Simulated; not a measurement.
Species: Fm XVI. Configuration: [Hg] 5f5 (the NIST ground configuration).

Method: Dirac Kohn-Sham, BLYP, spin-unpolarised, spherical densities, finite nucleus; open shells fill j = l - 1/2 first; Fermi nuclear charge, rms radius 5.89 fm (estimated from 0.836 A^(1/3) + 0.57 fm); computed with a radial shooting solver on a logarithmic mesh with Libxc functionals.

Energy parts (eV):
| part | energy |
|---|---|
| total | -947401.18 |
| kinetic | 1219856.33 |
| electron-nucleus | -2476145.11 |
| Hartree | 323877.60 |
| exchange-correlation | -14990.00 |

Orbitals (lengths in bohr, moments of r in powers of bohr; r(90%) holds 90 % of the orbital's charge):
orbital  occ.  eigenvalue (eV)  r(90%)       <r^4>      <r>      <r^2>  small-component weight
1s1/2       2        -142441.2  0.0225   1.242e-07  0.01201  0.0002052                1.55e-01
2s1/2       2        -27721.13  0.0789  0.00001608  0.04948   0.002977                3.72e-02
2p1/2       2        -26862.35  0.0677   8.902e-06  0.03950   0.002004                3.75e-02
2p3/2       4        -21014.85  0.0828  0.00001967  0.05089   0.003159                3.05e-02
3s1/2       2        -7394.625   0.192   0.0005709   0.1294    0.01934                1.29e-02
3p1/2       2        -6991.973   0.184   0.0004746   0.1208    0.01718                1.29e-02
3p3/2       4        -5615.335   0.212   0.0008430   0.1412    0.02320                1.09e-02
3d3/2       4        -4979.953   0.188   0.0005216   0.1211    0.01722                1.07e-02
3d5/2       6        -4715.429   0.196   0.0006108   0.1270    0.01879                1.03e-02
4s1/2       2        -2182.342   0.400     0.01109   0.2790    0.08806                4.86e-03
4p1/2       2        -1994.203   0.400     0.01102   0.2758    0.08675                4.76e-03
4p3/2       4        -1619.743   0.454     0.01829   0.3144     0.1123                3.96e-03
4d3/2       4        -1322.212   0.455     0.01824   0.3080     0.1092                3.75e-03
4d5/2       6        -1255.649   0.470     0.02083   0.3190     0.1170                3.56e-03
4f5/2       6        -863.9131   0.463     0.01921   0.3014     0.1055                3.22e-03
4f7/2       8        -845.3748   0.470     0.02045   0.3066     0.1090                3.15e-03
5s1/2       2        -717.3417   0.792      0.1742   0.5631     0.3544                1.72e-03
5p1/2       2        -638.7779   0.819      0.1979   0.5782     0.3751                1.62e-03
5p3/2       4        -538.8895   0.924      0.3205   0.6536     0.4785                1.33e-03
5d3/2       4        -421.8524    1.01      0.4458   0.7016     0.5556                1.14e-03
5d5/2       6        -406.2570    1.04      0.5044   0.7242     0.5916                1.08e-03
6s1/2       2        -306.9420    1.51       2.321    1.089      1.313                5.94e-04
6p1/2       0        -277.0891    1.59       2.869    1.145      1.455                5.44e-04
5f5/2       5        -270.2164    1.25       1.029   0.8466     0.8194                7.71e-04
5f7/2       0        -267.0566    1.27       1.084   0.8583     0.8415                7.53e-04
6p3/2       0        -248.9297    1.76       4.286    1.269      1.785                4.66e-04
7s1/2       0        -174.7902    2.52       18.58    1.848      3.772                2.79e-04

The highest occupied level is 5f5/2 at -270.22 eV. The configuration is held as typed, so some empty levels lie below it. For comparison, the ionisation energy in NIST's Atomic Spectra Database is 300 eV (theoretical). In exact Kohn-Sham theory the highest level is minus the ionisation energy, but local and semilocal functionals leave it too shallow, through self-interaction and a potential that decays too fast; potentials with the right tail come closer. The density falls to 0.001 e/bohr^3 at r = 2.15 bohr.

Beside tabulated values, note that spin-unpolarised runs miss the spin-polarisation part of the exchange energy of open shells.

The calculation behind this took 0.17 s on one thread (processor not recorded).
